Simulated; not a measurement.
C$_{2}$H$_{9}$NOSi (`C[SiH2]C(N)O`). The species carries charge 0 and has multiplicity 1.

Cartesian coordinates in Å:
```
C -1.1573 -1.1563 1.4816
Si 0.3694 -0.6904 0.5151
C 0.0290 0.5723 -0.8699
N 1.2201 1.1182 -1.4893
O -0.7253 1.6156 -0.2825
H -1.8941 -1.6397 0.8358
H -0.9168 -1.8433 2.2962
H -1.6135 -0.2594 1.9053
H 0.9833 -1.8899 -0.1272
H 1.4010 -0.0723 1.3988
H -0.5468 0.0950 -1.6785
H 1.5435 0.5511 -2.2605
H 1.9806 1.2389 -0.8310
H -0.6728 2.3602 -0.8940
```

**Question.** What are the harmonic wavenumbers in cm⁻¹ at PBE0-D4/def2-TZVP (finite differences of forces, unscaled)? (Estimate.)

**Answer.** The program gave: 74, 127, 146, 229, 274, 298, 344, 484, 540, 607, 688, 744, 760, 803, 882, 902, 943, 1008, 1106, 1142, 1259, 1274, 1372, 1398, 1448, 1451, 1648, 2192, 2193, 2972, 3054, 3137, 3146, 3528, 3631, 3792.

**Question.** Is this a minimum?

**Answer.** Yes, all 36 modes are real.

**Question.** Give the ideal-gas thermochemistry at 298.15 K and 1 bar (rigid rotor, harmonic oscillator; point group C1, symmetry number 1).

**Answer.** Zero-point energy 296.7 kJ/mol; H(298) − E = 320.1 kJ/mol; entropy 357.7 J/(mol·K), of which translation 165.1, rotation 111.8, vibration 80.7; G(298) − E = 213.4 kJ/mol. Modes under 100 cm⁻¹ are hindered rotations or soft bends, so the harmonic entropy is rough.

**Question.** Rotational constants (cm⁻¹)?

**Answer.** 0.2196, 0.08223, 0.06503.

Wall times of runs on this molecule (14 atoms): PBE0-D4/def2-TZVP relaxation, 34 s; PBE0-D4/def2-TZVP vibrational analysis, 3.3 min. They ran on 4 threads of Arm Neoverse V2. The hosts were shared, so the times are rough. The program was a development build.
